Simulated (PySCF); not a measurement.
From one molecule to another.

First species: C2H9NOSi3.
SMILES: `N[SiH2]O[Si@@H]([SiH3])C#C`

Second species: C₅H₉P.
Geometry (GFN2-xTB, Å), atoms numbered from 1 in this order:
```xyz
15
C5H9P angstrom
C     -1.2796    1.9779    1.3548
C     -0.9215    0.8770    1.0303
P     -0.3735   -0.7761    0.7123
C     -1.7539   -1.2527   -0.4365
C      0.9031   -0.3429   -0.5848
C      2.1395    0.2771    0.0509
H     -1.6005    2.9491    1.5980
H     -1.5297   -2.2211   -0.8818
H     -1.8927   -0.5125   -1.2232
H     -2.6740   -1.3411    0.1385
H      0.4645    0.3431   -1.3155
H      1.1705   -1.2696   -1.1020
H      2.8739    0.5373   -0.7094
H      1.8701    1.1805    0.5955
H      2.5993   -0.4180    0.7509
```

Levels: PBE0/def2-SVPD for dipole moment, HOMO energy, LUMO energy, HOMO–LUMO gap, static isotropic polarisability and electronic spatial extent ⟨r²⟩ about the centre of nuclear charge; TDDFT PBE0/def2-SVPD for lowest singlet excitation; TDA PBE0/def2-SVPD for lowest triplet excitation (Tamm–Dancoff); GFN2-xTB for rotational constant A and rotational constant C. Geometries: GFN2-xTB. All species are isolated and taken at one optimised geometry, non-relativistic unless stated; the electronic structure was computed with PySCF and density fitting.

The conformers computed, where there is a choice (atom-mapped SMILES and torsion angles):
- `[CH:1]#[C:2][Si@H:3]([SiH3:4])[O:5][SiH2:6][NH2:7]`: C2–Si3–O5–Si6 -53°, Si3–O5–Si6–N7 -3°, H–N7–Si6–O5 40°, H–N7–Si6–O5 179°
- `[CH:1]#[C:2][P:3]([CH3:4])[CH2:5][CH3:6]`: C2–P3–C5–C6 75°

| property | column X | column Y |
| --- | --- | --- |
| dipole moment | 1.73 D | 1.36 D |
| HOMO energy | -7.49 eV | -6.72 eV |
| LUMO energy | -0.77 eV | 0.07 eV |
| HOMO–LUMO gap | 6.72 eV | 6.79 eV |
| lowest singlet excitation | 5.70 eV | 5.34 eV |
| lowest triplet excitation (Tamm–Dancoff) | 4.90 eV | 4.72 eV |
| static isotropic polarisability | 112.2 au | 85.6 au |
| electronic spatial extent ⟨r²⟩ about the centre of nuclear charge | 1744 bohr² | 815 bohr² |
| rotational constant A | 1.884 GHz | 3.173 GHz |
| rotational constant C | 0.662 GHz | 1.624 GHz |

Question: Which column belongs to which species?

Answer: Column X is the first species and column Y the second. The first has 16 atoms and 78 electrons, the second 15 and 54.

Question: How does each property change from the first species to the second?

Answer: dipole moment -0.37 D; HOMO energy +0.77 eV; LUMO energy +0.84 eV; HOMO–LUMO gap +0.07 eV; lowest singlet excitation -0.36 eV; lowest triplet excitation (Tamm–Dancoff) -0.18 eV; static isotropic polarisability -26.6 au; electronic spatial extent ⟨r²⟩ about the centre of nuclear charge -929 bohr²; rotational constant A +1.289 GHz; rotational constant C +0.962 GHz.

On the first: The polarisability is 16.62 Å³ as a volume (1 au = 0.148185 Å³), or 1.44 au for each of the 78 electrons. In atomic units the dipole is 0.68 e·bohr (1 au = 2.5417 D).

On the second: In wavenumbers S1 is 43100 cm⁻¹ (1 eV = 8065.54 cm⁻¹). The polarisability is 12.68 Å³ as a volume (1 au = 0.148185 Å³), or 1.58 au for each of the 54 electrons.

Cost: of two timed runs behind this (TDDFT PBE0/def2-SVPD; inputs of 15 to 16 atoms), the shorter took 68 s of wall time and the longer 73 s, on one thread of Arm Neoverse N1 (where recorded). Some hosts were shared, so the times are rough.
